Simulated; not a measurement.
ZnMe(SMe) (C2H6SZn). The state is a triplet with charge 0. Geometry PBE-D4/def2-SVP, that of the neutral singlet; atoms count from 1.

```xyz
10

Zn   -0.571   -0.691   -0.019
C    -0.485   -1.864    1.524
H    -0.752   -1.322    2.454
H     0.534   -2.284    1.650
H    -1.191   -2.712    1.408
S    -0.700    0.611   -1.781
C     0.592    1.857   -1.355
H     0.356    2.411   -0.425
H     0.615    2.587   -2.187
H     1.601    1.408   -1.269
```

At PBE0-D4/def2-TZVP a singlet of charge 0 lies 4.39 eV below the triplet at the same geometry.

(1) Estimate the Mulliken populations from the PBE0/def2-TZVP orbitals of the program.

(2) Where does the spin sit?

(3) And the Mayer bond orders between bonded heavy atoms (over 0.3)?

Results:

(1) 
| atom | charge (e) | spin (α − β) | d electrons |
| --- | --- | --- | --- |
| Zn1 | 0.02 | 0.65 | 10.01 |
| C2 | -0.56 | -0.04 | – |
| H3 | 0.14 | 0.00 | – |
| H4 | 0.14 | 0.00 | – |
| H5 | 0.15 | 0.00 | – |
| S6 | -0.01 | 1.20 | – |
| C7 | -0.20 | -0.05 | – |
| H8 | 0.12 | 0.08 | – |
| H9 | 0.09 | 0.07 | – |
| H10 | 0.12 | 0.08 | – |
Mulliken values and Mayer orders depend strongly on the basis.

(2) Summed by element: Zn 0.65, C -0.09, H 0.24, S 1.20, of 2 unpaired in all. Largest on single atoms: S6 1.20, Zn1 0.65, H10 0.08.

(3) Zn1–C2 0.95 (1.94 Å); Zn1–S6 1.13 (2.19 Å); S6–C7 0.66 (1.85 Å).
